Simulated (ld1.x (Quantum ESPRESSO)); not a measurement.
# Logarithmic derivatives: Am, ultrasoft

ld1.x (Quantum ESPRESSO) 7.5 input, shortened:

```
&input
   title='Am', zed=95., rel=1, dft='PBESOL', iswitch=3,
   config='[Rn] 5f7 6d0 7s2 7p0'
 /
 &inputp
   pseudotype=3, tm=.true., lloc=-1, rcloc=1.10,
   nlcc=.true., rcore=0.80,
   which_augfun='PSQ', rmatch_augfun_nc=.true.
 /
8
6S  1  0   2.00   0.00  1.75  2.10  0.0
7S  2  0   2.00   0.00  1.75  2.10  0.0
6P  2  1   6.00   0.00  2.30  3.05  0.0
7P  3  1   0.00   0.00  2.30  3.05  0.0
6D  3  2   0.00   0.00  3.80  4.65  0.0
6D  3  2   0.00   0.80  3.80  4.65  0.0
5F  4  3   7.00   0.00  1.10  1.25  0.0
5F  4  3   0.00   0.30  1.10  1.25  0.0
 &test
   configts(1)='5f7 6s2 6p6 6d0 7s2 7p0'
 /
```

The phase is arctan(r·u′/u) with u = r·R(r), unwrapped; energies in Ry, scanned from -6 to 5 Ry. A pole is an energy at which the radial function vanishes at the test radius. The pseudo phase is shifted by a multiple of π to meet the all-electron one at the reference energy, and phase errors are pseudo minus all-electron; the curves can meet again beyond the range given. Levels narrower than the energy grid can be missing from the lists of poles. Where the grid stepped over a known ghost or core level, its pole and its step of π were put in at the level’s energy.

```csv
channel,radius (bohr),reference energy (Ry),"poles, all-electron","poles, pseudo",unbroken range about the reference energy with phases within 0.05 rad,phase error 1 Ry above the reference energy (rad)
s,5.03,-0.29,"-0.02, 2.14","-0.02, 2.13",below 3.5,-0.009
p,5.03,-0.07,"0.58, 3.03","0.61, 3.72",below 1.1,+0.027
d,5.03,-0.09,"0.05, 1.65, 4.41","-2.95, 0.05, 1.59, 3.75",-3.0 to 2.0,+0.001
f,5.03,-0.19,"1.28, 3.38","1.28, 3.37",below 4.6,+0.001
```

Note: ghost state, extra bound levels that the all-electron valence spectrum of the same l lacks: d at -40.1 eV (s, p not tested). A true bound ghost makes a file unfit for plane-wave use. Its overlap operator is not positive definite.

Phases in the f channel:

```
E (Ry)  all-electron  pseudo
 -6.00         1.491   1.491
 -5.74         1.489   1.489
 -5.48         1.488   1.488
 -5.22         1.486   1.486
 -4.96         1.483   1.483
 -4.70         1.481   1.481
 -4.44         1.479   1.479
 -4.18         1.476   1.476
 -3.92         1.473   1.473
 -3.66         1.470   1.470
 -3.40         1.466   1.466
 -3.14         1.462   1.462
 -2.88         1.458   1.458
 -2.62         1.453   1.453
 -2.36         1.447   1.447
 -2.10         1.440   1.440
 -1.84         1.433   1.433
 -1.58         1.423   1.423
 -1.32         1.411   1.411
 -1.06         1.397   1.397
 -0.80         1.376   1.376
 -0.54         1.347   1.347
 -0.28         1.286   1.287
 -0.02         1.252   1.253
  0.24         1.070   1.071
  0.50         0.293   0.297
  0.76        -1.136  -1.135
  1.02        -1.450  -1.449
  1.28        -1.570  -1.570
  1.54        -1.658  -1.658
  1.80        -1.774  -1.774
  2.06        -2.125  -2.126
  2.32        -4.021  -4.024
  2.58        -4.499  -4.499
  2.84        -4.613  -4.614
  3.10        -4.670  -4.671
  3.36        -4.710  -4.710
  3.62        -4.744  -4.745
  3.88        -4.782  -4.783
  4.14        -4.834  -4.836
  4.40        -4.935  -4.944
  4.66        -5.339  -5.411
  4.92        -7.274  -7.339
```

The phases are scanned on a grid, which can step over a narrow ghost, so a range of agreement may be shorter than given.

Time and hardware: the calculation behind this took 4.8 s (wall time) on one thread (processor not recorded).
